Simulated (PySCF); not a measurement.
## $^{29}$Si chemical shifts

- shielding tensors at PBE0/pcSseg-1 (GIAO)
- geometry from GFN2-xTB
- program: PySCF
- in vacuum, a single conformation, relativity neglected, equivalent nuclei averaged

Shieldings were converted by a linear fit to measured shifts: $^{29}$Si: δ = 279.94 − 0.822σ (rms 8.9 ppm, 72 shifts, 25.8 ppm with the 6 outliers that the fit left out vs TMS, solution or neat liquid). A few per cent of atoms miss by over 2 rms, more outside the fitted compound classes.

(1) Give the $^{29}$Si shifts of `C#CCN[SiH2][Si](F)(F)F`, `[SiH3]O[C@@H]1SC[C@H]1S`, `CC(C)(C)[C@@H]1C[SiH2]O[SiH2]1`, `[SiH3]S/C=C\[Si@@H]1OCCS1`, `C[Si@@H](O[SiH3])C1CCCC1`.

(2) Order these by $^{29}$Si shift, lowest first.
A. C[C@@H]1[C@H]([SiH3])[P@@]1(=O)C(F)(F)F
B. CC(C)CC[SiH3]
C. FCc1cccc2c1C=C[SiH2]2
D. N#C[C@H]1C[Si@H](P)C1

Answers

(1) 
```json
{"compound": "[CH:1]#[C:2][CH2:3][NH:4][SiH2:5][Si:6]([F:7])([F:8])[F:9]", "environment": "Si6: silicon bonded to 3 F, Si", "δ (ppm)": "-40.5"}
{"compound": "[CH:1]#[C:2][CH2:3][NH:4][SiH2:5][Si:6]([F:7])([F:8])[F:9]", "environment": "Si5: silicon bonded to N, Si, 2 H", "δ (ppm)": "-59.3"}
{"compound": "[SiH3]O[C@@H]1SC[C@H]1S", "environment": "silicon bonded to O, 3 H", "δ (ppm)": "-39.8"}
{"compound": "[CH3:1][C:2]([CH3:3])([CH3:4])[C@@H:5]1[CH2:6][SiH2:7][O:8][SiH2:9]1", "environment": "Si7: silicon bonded to C, O, 2 H, in a 5-membered ring", "δ (ppm)": "-7.6"}
{"compound": "[CH3:1][C:2]([CH3:3])([CH3:4])[C@@H:5]1[CH2:6][SiH2:7][O:8][SiH2:9]1", "environment": "Si9: silicon bonded to C, O, 2 H, in a 5-membered ring", "δ (ppm)": "-13.2"}
{"compound": "[SiH3:1][S:2]/[CH:3]=[CH:4]\\[Si@@H:5]1[O:6][CH2:7][CH2:8][S:9]1", "environment": "Si5: silicon bonded to C, O, S, H, in a 5-membered ring", "δ (ppm)": "-3.8"}
{"compound": "[SiH3:1][S:2]/[CH:3]=[CH:4]\\[Si@@H:5]1[O:6][CH2:7][CH2:8][S:9]1", "environment": "Si1: silicon bonded to S, 3 H", "δ (ppm)": "-50.0"}
{"compound": "[CH3:1][Si@@H:2]([O:3][SiH3:4])[CH:5]1[CH2:6][CH2:7][CH2:8][CH2:9]1", "environment": "Si2: silicon bonded to 2 C, O, H", "δ (ppm)": "-13.0"}
{"compound": "[CH3:1][Si@@H:2]([O:3][SiH3:4])[CH:5]1[CH2:6][CH2:7][CH2:8][CH2:9]1", "environment": "Si4: silicon bonded to O, 3 H", "δ (ppm)": "-43.4"}
```

(2) A (-77.0 ppm, silicon bonded to C, 3 H), B (-64.5 ppm, silicon bonded to C, 3 H), C (-44.9 ppm, silicon bonded to 2 C, 2 H, in a 5-membered ring), D (-11.6 ppm, silicon bonded to 2 C, P, H, in a 4-membered ring).

Time and hardware: 9 timed runs behind this (PBE0/pcSseg-1 NMR shielding; inputs of 15 to 25 atoms) took 19 s to 1.9 min of wall time each (median 54 s), on one thread of various AMD EPYC and Arm Neoverse processors (where recorded). Some hosts were shared, so the times are rough.
